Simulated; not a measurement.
Born–Oppenheimer molecular dynamics of BCl$_{2}$H$_{4}$OP (9 atoms, charge 0, multiplicity 1). It starts at the highest image of a converged band. Of that band: The profile has 2 maxima (images 5, 7) with wells between them (image 6): this band takes more than one step, which may be the mechanism or a detour left from its start path. Neighbouring images differ by up to 1.4 eV, so the band resolves the path poorly. A vibrational analysis at the climbing image gives one clearly imaginary mode, 719i cm⁻¹: a first-order saddle point.

All numbers below come from RKS BLYP-D4/def2-SVP.

| Property | Result |
| --- | --- |
| ensemble | NVE (velocity Verlet) |
| time step | 0.5 fs |
| steps asked | 200 |
| starting velocities drawn for | 300 K |
| seed | 4635 |

Frames 2.5 fs apart, positions in Å, forces in eV/Å.

Velocities at 15 fs (Å/ps):

```
B -2.60 -9.58 6.20
Cl 0.31 1.09 -3.59
O -1.68 0.63 2.72
H 15.79 -11.02 -9.97
Cl 0.87 0.00 0.40
P 0.07 -0.81 0.84
H -5.95 18.43 18.85
H 13.06 33.25 10.12
H -12.05 38.63 -42.12
```

```xyz
9
Properties=species:S:1:pos:R:3:forces:R:3 time_fs=15 energy_less_start_eV=-0.157 T=474
B -0.218 0.094 0.047 0.32 -1.53 0.30
Cl -0.270 -0.688 1.967 0.05 -0.19 -0.71
O 0.973 -0.182 -0.609 0.32 0.58 0.97
H 1.779 -0.141 -0.023 -0.83 -0.16 -0.51
Cl -1.720 -0.219 -0.912 0.12 0.15 0.32
P -0.345 2.293 0.389 0.15 0.81 0.26
H -1.450 2.663 1.246 0.14 -0.02 -0.12
H 0.708 2.660 1.317 -0.10 0.23 -0.15
H -0.287 1.094 1.343 -0.16 0.15 -0.35
9
Properties=species:S:1:pos:R:3:forces:R:3 time_fs=17.5 energy_less_start_eV=-0.159 T=476
B -0.223 0.065 0.063 0.59 -2.26 0.50
Cl -0.269 -0.685 1.957 0.03 -0.14 -0.97
O 0.969 -0.179 -0.601 -0.22 0.63 0.46
H 1.792 -0.173 -0.062 -0.48 -0.10 -0.04
Cl -1.718 -0.219 -0.911 0.11 0.21 0.32
P -0.344 2.292 0.392 0.09 3.10 0.05
H -1.456 2.707 1.285 0.52 -0.16 -0.56
H 0.731 2.746 1.332 -0.61 -0.15 -0.65
H -0.321 1.185 1.237 -0.03 -1.13 0.89
9
Properties=species:S:1:pos:R:3:forces:R:3 time_fs=20 energy_less_start_eV=-0.184 T=505
B -0.225 0.024 0.083 0.63 -2.36 0.45
Cl -0.268 -0.683 1.946 0.01 -0.24 -0.97
O 0.964 -0.174 -0.591 -1.42 0.59 -0.42
H 1.782 -0.211 -0.101 0.73 -0.12 0.80
Cl -1.716 -0.218 -0.909 0.11 0.18 0.35
P -0.344 2.298 0.394 0.09 4.29 -0.66
H -1.433 2.742 1.292 0.39 -0.14 -0.55
H 0.721 2.824 1.310 -0.58 -0.37 -0.62
H -0.357 1.211 1.183 0.05 -1.83 1.61
9
Properties=species:S:1:pos:R:3:forces:R:3 time_fs=22.5 energy_less_start_eV=-0.477 T=827
B -0.224 -0.030 0.104 0.39 -1.77 0.23
Cl -0.267 -0.681 1.933 0.01 -0.70 -0.59
O 0.955 -0.167 -0.582 -0.08 0.29 0.04
H 1.801 -0.256 -0.101 -0.34 -0.03 0.21
Cl -1.713 -0.218 -0.907 0.11 0.06 0.40
P -0.343 2.311 0.395 -0.04 2.24 -0.50
H -1.390 2.769 1.268 -0.20 0.07 -0.12
H 0.679 2.882 1.255 0.01 -0.28 -0.07
H -0.390 1.142 1.213 0.15 0.12 0.39
9
Properties=species:S:1:pos:R:3:forces:R:3 time_fs=25 energy_less_start_eV=-0.469 T=819
B -0.221 -0.094 0.127 0.01 -1.06 -0.22
Cl -0.267 -0.680 1.919 0.02 -1.27 -0.06
O 0.946 -0.159 -0.573 0.95 -0.11 0.39
H 1.803 -0.303 -0.086 -1.01 0.12 -0.23
Cl -1.710 -0.217 -0.904 0.14 -0.09 0.49
P -0.343 2.328 0.396 -0.38 0.25 -0.76
H -1.358 2.800 1.237 -0.78 0.34 0.35
H 0.638 2.925 1.196 0.80 0.10 0.62
H -0.414 1.078 1.270 0.25 1.72 -0.57
9
Properties=species:S:1:pos:R:3:forces:R:3 time_fs=27.5 energy_less_start_eV=-0.596 T=960
B -0.217 -0.164 0.149 -0.31 -0.70 -0.83
Cl -0.266 -0.682 1.905 0.03 -1.53 0.29
O 0.939 -0.150 -0.562 -0.07 -0.10 -0.11
H 1.755 -0.344 -0.081 0.27 -0.06 0.34
Cl -1.707 -0.216 -0.900 0.20 -0.19 0.60
P -0.343 2.347 0.395 -0.60 0.06 -0.35
H -1.370 2.850 1.224 -0.56 0.34 0.19
H 0.641 2.972 1.170 0.75 0.16 0.63
H -0.424 1.111 1.296 0.28 2.03 -0.78
9
Properties=species:S:1:pos:R:3:forces:R:3 time_fs=30 energy_less_start_eV=-0.894 T=1286
B -0.215 -0.238 0.166 -0.52 -0.52 -1.41
Cl -0.265 -0.686 1.892 0.00 -1.35 0.50
O 0.932 -0.143 -0.552 -0.33 -0.18 -0.09
H 1.718 -0.389 -0.057 0.69 -0.10 0.43
Cl -1.704 -0.215 -0.895 0.26 -0.25 0.70
P -0.344 2.365 0.393 -0.40 1.84 0.12
H -1.412 2.920 1.220 0.15 0.13 -0.33
H 0.685 3.026 1.180 -0.09 -0.19 0.02
H -0.417 1.257 1.280 0.23 0.62 0.07
9
Properties=species:S:1:pos:R:3:forces:R:3 time_fs=32.5 energy_less_start_eV=-0.822 T=1210
B -0.216 -0.315 0.175 -0.57 -0.05 -1.98
Cl -0.264 -0.692 1.879 -0.06 -1.14 0.86
O 0.925 -0.136 -0.542 0.93 -0.86 0.87
H 1.715 -0.436 -0.013 -0.47 0.43 -0.47
Cl -1.700 -0.215 -0.889 0.24 -0.35 0.73
P -0.346 2.388 0.391 -0.06 4.44 -1.08
H -1.447 2.997 1.198 0.59 -0.01 -0.60
H 0.726 3.070 1.191 -0.66 -0.33 -0.45
H -0.398 1.431 1.275 0.06 -2.13 2.12
9
Properties=species:S:1:pos:R:3:forces:R:3 time_fs=35 energy_less_start_eV=-1.004 T=1409
B -0.221 -0.392 0.173 -0.48 0.65 -2.42
Cl -0.263 -0.700 1.868 -0.12 -1.26 1.28
O 0.920 -0.133 -0.529 0.71 -1.14 0.91
H 1.690 -0.460 0.008 -0.23 0.48 -0.46
Cl -1.696 -0.216 -0.881 0.16 -0.51 0.68
P -0.348 2.418 0.387 0.06 2.94 -0.06
H -1.449 3.074 1.142 0.56 0.03 -0.49
H 0.730 3.096 1.177 -0.65 -0.09 -0.52
H -0.374 1.499 1.380 -0.02 -1.11 1.08
9
Properties=species:S:1:pos:R:3:forces:R:3 time_fs=37.5 energy_less_start_eV=-1.079 T=1492
B -0.228 -0.466 0.158 -0.28 1.26 -2.36
Cl -0.262 -0.711 1.859 -0.16 -1.42 1.40
O 0.918 -0.133 -0.513 -0.60 -0.90 0.03
H 1.659 -0.458 0.006 1.05 0.02 0.37
Cl -1.691 -0.217 -0.873 0.01 -0.66 0.54
P -0.351 2.454 0.384 0.13 0.15 1.44
H -1.419 3.155 1.058 0.09 0.27 -0.08
H 0.697 3.118 1.135 -0.09 0.39 -0.21
H -0.351 1.505 1.545 -0.15 0.88 -1.13
9
Properties=species:S:1:pos:R:3:forces:R:3 time_fs=40 energy_less_start_eV=-0.996 T=1402
B -0.236 -0.532 0.129 0.07 1.65 -1.57
Cl -0.262 -0.724 1.852 -0.22 -1.39 1.14
O 0.915 -0.137 -0.496 -0.02 -1.21 0.04
H 1.679 -0.451 0.020 0.40 0.24 0.09
Cl -1.687 -0.220 -0.863 -0.23 -0.74 0.28
P -0.352 2.491 0.383 0.06 -1.22 1.32
H -1.385 3.252 0.969 -0.43 0.52 0.28
H 0.660 3.163 1.081 0.64 0.86 0.20
H -0.337 1.554 1.650 -0.28 1.29 -1.77
9
Properties=species:S:1:pos:R:3:forces:R:3 time_fs=42.5 energy_less_start_eV=-1.138 T=1558
B -0.244 -0.589 0.093 0.49 1.86 -0.35
Cl -0.262 -0.739 1.847 -0.29 -1.25 0.69
O 0.911 -0.146 -0.480 1.13 -1.46 0.14
H 1.720 -0.429 0.039 -0.80 0.50 -0.45
Cl -1.683 -0.224 -0.853 -0.54 -0.75 -0.07
P -0.354 2.525 0.384 0.04 -0.71 1.07
H -1.373 3.378 0.893 -0.28 0.27 0.20
H 0.657 3.257 1.036 0.59 0.71 0.07
H -0.340 1.677 1.655 -0.34 0.82 -1.32
```

Of the whole run (100 fs, mean temperature of the second half 1712 K): The conserved energy stayed within 0.22 meV per atom of its start (net change 0.13 meV per atom), so the integration is sound. The kinetic energy rose, since the run started high on the potential surface and went downhill. It ends in pieces (BCl2HO + H3P), so much of that is their flight and rotation, not heat. A run of 0.1 ps of so small a system gives no equilibrium averages. The orbitals stay closed-shell, which can raise the energy where a bond breaks towards radicals; this wasn't checked here.

Run time: 4.7 min on 2 threads of Arm Neoverse V2, with other jobs on the host, peak memory 0.14 GiB.
